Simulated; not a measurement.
A nudged elastic band was laid between two geometries of FGaH₂OS (6 atoms, charge 0, multiplicity 1).

Level of theory: RKS B3LYP-D4/def2-SVP.

| Property | Result |
| --- | --- |
| movable images | 5 |
| climbing image | yes |
| spring | 5.0 eV/Å² |
| optimiser | quadratic models (default) |
| start path | through a guess of the saddle point |
| force threshold | 0.05 eV/Å |
| iteration limit | 60 |
| end points | relaxed |

Image 0:

```xyz
6
Properties=species:S:1:pos:R:3
F -0.483 -2.569 0.250
Ga 0.302 -1.004 0.270
O -0.911 0.312 0.059
S -0.387 1.919 0.153
H 1.829 -0.843 0.450
H -0.350 2.186 -1.181
```

Image 6:

```xyz
6
Properties=species:S:1:pos:R:3
F -0.815 -1.749 -0.018
Ga 0.428 -0.594 0.465
O -0.103 1.055 -0.766
S -0.466 1.414 0.986
H 1.918 -1.002 0.521
H -0.962 0.877 -1.189
```

(1) Which bonds break or form, and what moves?

(2) Give the energies along the band, and the barrier.

(3) What is the geometry of the highest image?

The band took 31 iterations and of the order of 10 core-minutes.

## Answers

(1) Bonds broken: S4–H6. Bonds formed: O3–H6.

(2) The forces met the threshold. The highest image is number 4 of 0 to 6, 1.64 eV above the first end and 1.77 eV above the last; the last end lies 0.13 eV below the first. The profile has 2 maxima (images 1, 4) with wells between them (image 2): this band takes more than one step, which may be the mechanism or a detour left from its start path. Neighbouring images differ by up to 1.6 eV, so the band resolves the path poorly. A vibrational analysis at the climbing image gives one clearly imaginary mode, 1515i cm⁻¹: a first-order saddle point. The orbitals stay closed-shell, which can raise the energy where a bond breaks towards radicals; this wasn't checked here.

```csv
image,path coordinate (Å),energy (eV),S4–H6 (Å),O3–H6 (Å)
0,0.00,0.00,1.36,2.32
1,1.33,0.07,1.36,2.26
2,2.66,0.01,1.36,2.32
3,3.98,0.05,1.36,2.35
4,5.31,1.64,1.46,1.37
5,5.81,0.37,1.94,0.99
6,6.31,-0.13,2.29,0.97
```

(3) 
```xyz
6
Properties=species:S:1:pos:R:3
F -0.888 -1.830 0.031
Ga 0.414 -0.672 0.229
O 0.225 0.764 -1.011
S -0.477 1.589 0.562
H 1.783 -0.959 0.877
H -1.057 1.107 -0.689
```

The run took 5.1 min on 2 threads of Arm Neoverse V1 (shared host), peak memory 0.19 GiB.
